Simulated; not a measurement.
Reaction (redistribution): `CN[SiH](N)N` + `CB(O)F` → `CN[SiH](C)N` + `NB(O)F`

Gas-phase electronic energies from the program, PBE0-D4/def2-TZVP geometries. CCSD(T)/CBS adds triple-zeta CCSD(T) − MP2 to the extrapolated MP2 energy (def2 sets, frozen cores). DFT in def2-TZVPP. Each species was taken in one conformer, which may not be the lowest.

(1) Is it downhill or uphill in electronic energy at CCSD(T)/CBS, and by how much? (Best estimate.)

(2) What do these levels give: PBE-D4, r2SCAN-D4, ωB97X-V, B2PLYP, PBE, r2SCAN, HF/def2-TZVPP, MP2/def2-TZVPP, CCSD/def2-TZVPP, HF/def2-QZVPP, SCS-MP2/def2-QZVPP, MP2/CBS(def2)? (Estimate.)

Largest T1 diagnostic among the species: 0.012.

Answers

(1) The program gave: Downhill: ΔE = -17.1 kJ/mol.

(2) Computed: PBE-D4 -19.5, r2SCAN-D4 -19.3, ωB97X-V -17.3, B2PLYP -17.1, PBE -18.7, r2SCAN -19.0, HF/def2-TZVPP -20.1, MP2/def2-TZVPP -16.7, CCSD/def2-TZVPP -17.4, HF/def2-QZVPP -20.0, SCS-MP2/def2-QZVPP -16.7, MP2/CBS(def2) -16.9 kJ/mol.

In def2-TZVPP, CCSD(T) changes the Hartree–Fock value by +3.3 kJ/mol (the triples alone add +0.6 kJ/mol) and MP2 changes it by +3.4 kJ/mol.

Wall times of runs on species here (7 to 15 atoms): PBE-D4/def2-TZVPP single point (4 runs), 1.4 to 3.4 s each; CCSD(T)/def2-TZVPP single point (4 runs), 26 s to 14 min each. They ran on 2 to 4 threads of Arm Neoverse V1 or Arm Neoverse V2 (where recorded). Some hosts were shared, and the program was a development build.
